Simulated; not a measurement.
Species: Mt. Configuration: [Rn] 5f14 6d6.5 7s2 7d0.5 (fractional occupations, a model configuration). Calculated with a radial shooting solver on a logarithmic mesh with Libxc functionals: scalar-relativistic Kohn-Sham, LDA (Slater exchange, Perdew-Wang correlation), spin-polarised, spherical densities, point nucleus; open shells are filled with parallel spins first (spin-orbit coupling, left out, can overturn this in heavy ions).

X-ray form factor f0, the Fourier transform of the density (f0(0) = 109):

sin(theta)/lambda (1/angstrom),f0 (electrons)
0.05,107.122
0.1,103.541
0.15,98.671
0.2,93.412
0.25,88.248
0.3,83.366
0.4,74.560
0.5,66.981
0.6,60.527
0.8,50.438
1,43.141
1.25,36.537
1.5,31.527
2,23.698

Run time: the run behind this took 0.49 s (wall time) on one thread (processor not recorded).
